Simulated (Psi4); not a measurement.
Hf, charge -1, doublet (a state made from the parent by changing its charge; the spin is typed, not shown lowest) (core potentials on Hf) (a gas-phase anion, which may not be bound at this level).

Psi4 was given this input:
```
memory 2 GB

molecule mol {
-1 2
  Hf    0.000000    0.000000    0.000000
}

set basis def2-sv(p)
set reference uhf

energy('scf')
print_variables()
```

Problem. What does this run give for the number of basis functions, <S^2>, total energy?

Solution. 
number of basis functions: 25
<S^2>: 0.772
total energy: -47.2578 Eh

A gas-phase anion may not be bound at this level; its values then depend on the basis.

These values belong to the state on which the SCF converged, which isn't shown to be the lowest.
